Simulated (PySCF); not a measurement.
C₄H₇ (SMILES [CH]=C(C)C), doublet (typed; the unrestricted solution is spin-contaminated), at a GFN2-xTB geometry.

PySCF was given this input:
```python
from pyscf import gto, scf

mol = gto.M(
    atom='''
C    -0.01583438    0.01152779    1.49894858
C    -0.00222843    0.02374520    0.20492787
H    -0.02223869   -0.69129602    2.29786866
C     0.00269449    1.29161997   -0.60733811
H    -0.00662782    2.16401956    0.03942821
H     0.89090871    1.32760594   -1.23693731
H    -0.87224194    1.32254452   -1.25552371
C     0.01033407   -1.24161286   -0.64220029
H     0.00629703   -2.13018294   -0.01726348
H    -0.86735589   -1.25472468   -1.28612343
H     0.90146410   -1.24964698   -1.26747727
''',
    basis='pcseg-1',
    spin=1,
    verbose=4,
)

mf = scf.UHF(mol)
mf = mf.density_fit(auxbasis='def2-universal-jkfit')
mf.kernel()
```

**Question.** What does this run give for the Mulliken (on the basis functions themselves) charges in atom order, nuclear repulsion energy, <S^2>, total energy, dipole moment?

**Answer.** 
The Mulliken (on the basis functions themselves) charges in atom order is C1 -0.09, C2 -0.45, H3 0.11, C4 -0.10, H5 0.11, H6 0.10, H7 0.10, C8 -0.10, H9 0.10, H10 0.11, H11 0.11. The nuclear repulsion energy is 112.5145 Eh and the <S^2> is 0.893. The total energy comes out as -155.4248 Eh and the dipole moment is 0.86 D.

These values belong to the state on which the SCF converged, which isn't shown to be the lowest.
